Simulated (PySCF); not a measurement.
Cost against size for one kind of job: PySCF 2.14.0, density-fitted response routines, GIAO PBE0/pcSseg-1 NMR shielding, non-relativistic, gas phase; work: shieldings, ring-centre shieldings, charges and field gradients. Hardware: Arm Neoverse N1, one thread, no GPU, shared host. The host was shared with other jobs, so the times are rough.

```json
{"species (SMILES)": "C[C@@H]1[C@H](N)C[C@H]1F", "atoms": "17", "electrons": "56", "basis functions": "169", "SCF cycles": "12", "wall time": "36 s"}
{"species (SMILES)": "ClC[SiH2]c1cccs1", "atoms": "15", "electrons": "84", "basis functions": "192", "SCF cycles": "14", "wall time": "60 s"}
{"species (SMILES)": "C[SiH2]c1sccc1Cl", "atoms": "15", "electrons": "84", "basis functions": "192", "SCF cycles": "14", "wall time": "59 s"}
{"species (SMILES)": "ClC1=CC=CC[SiH2]S1", "atoms": "15", "electrons": "84", "basis functions": "192", "SCF cycles": "14", "wall time": "62 s"}
{"species (SMILES)": "O=CO[C@@H]1OCC(=O)C[SiH2]1", "atoms": "18", "electrons": "84", "basis functions": "217", "SCF cycles": "15", "wall time": "82 s"}
{"species (SMILES)": "O=CO/C=C/[C@H]1CO[SiH2]O1", "atoms": "18", "electrons": "84", "basis functions": "217", "SCF cycles": "15", "wall time": "80 s"}
{"species (SMILES)": "O=C[C@@H]1CC[SiH2]OC(=O)O1", "atoms": "18", "electrons": "84", "basis functions": "217", "SCF cycles": "15", "wall time": "?"}
{"species (SMILES)": "C=C[C@@H]1O[SiH2]O[C@@H](C=O)O1", "atoms": "18", "electrons": "84", "basis functions": "217", "SCF cycles": "15", "wall time": "83 s"}
{"species (SMILES)": "FC(F)[C@@H]1C[Si@@H](F)CC1=S", "atoms": "17", "electrons": "94", "basis functions": "219", "SCF cycles": "14", "wall time": "96 s"}
{"species (SMILES)": "B/C1=C/C=C\\C=C/C(=C)C1", "atoms": "21", "electrons": "70", "basis functions": "225", "SCF cycles": "14", "wall time": "1.7 min"}
{"species (SMILES)": "BCC1=CC=CC=CC1=C", "atoms": "21", "electrons": "70", "basis functions": "225", "SCF cycles": "14", "wall time": "1.7 min"}
{"species (SMILES)": "CC#CCC#[N+][BH2-]C1CC1", "atoms": "22", "electrons": "72", "basis functions": "230", "SCF cycles": "16", "wall time": "91 s"}
```

Q: Estimate the withheld figures.

A: `O=C[C@@H]1CC[SiH2]OC(=O)O1`: 84 s.
